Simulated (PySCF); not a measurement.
A geometry optimisation on `[SeH]C1CC1`.

Computed with PBE0-D3(BJ)/def2-SVP geometry optimisation, gas phase (PySCF 2.14.0). Start geometry: GFN2-xTB. The input is one job of a driver script: a line of settings, then coordinates in Å.

Input:
```
{"job": {"xc": "PBE0", "basis": "def2-SVP", "d3": "d3bj", "grid": 1, "maxiter": 30, "shake": 0.01, "kind": "geom"}, "charge": 0, "multiplicity": 1}
Se     1.679010    -1.220620    -0.741480
C      0.258550    -0.430200     0.374130
C     -1.128460    -0.272100    -0.207280
C     -0.235390     0.940110     0.064070
H      2.706970    -0.331710    -0.269030
H      0.354720    -0.729360     1.407800
H     -1.944940    -0.474690     0.440910
H     -1.248580    -0.549590    -1.234320
H      0.135130     1.470330    -0.763890
H     -0.526570     1.576900     0.908020
```

Problem. Estimate the output.

Solution. 
```
step   0  E = -2518.64289634  max force = 0.039398
step   1  E = -2518.64472706  max force = 0.019307
step   2  E = -2518.64706076  max force = 0.004452
step   3  E = -2518.64732428  max force = 0.003146
step   4  E = -2518.64747191  max force = 0.001009
step   5  E = -2518.64752922  max force = 0.001215
step   6  E = -2518.64755520  max force = 0.000943
step   7  E = -2518.64756257  max force = 0.000367
optimisation converged
```

Energies in Eh; «max force» is the largest Cartesian gradient component in Eh/bohr.

Problem. How much energy does the optimisation release, in kJ/mol?

Solution. E(step 0) − E(last step) = 0.004666 Eh, which is 12.3 kJ/mol.

Problem. Give the first gradient maximum in eV/Å.

Solution. With 1 Eh/bohr = 51.422 eV/Å, 2.026 eV/Å.

Main results: final energy -2518.64756 Eh after 7 steps; dipole 1.38 D.

The run took 23 s wall on AMD EPYC 9R14, one thread, no GPU, on a shared host, and the process peaked at 0.43 GiB of memory.
Labels such as C1 count atoms from 1, the log's own numbers from 0.
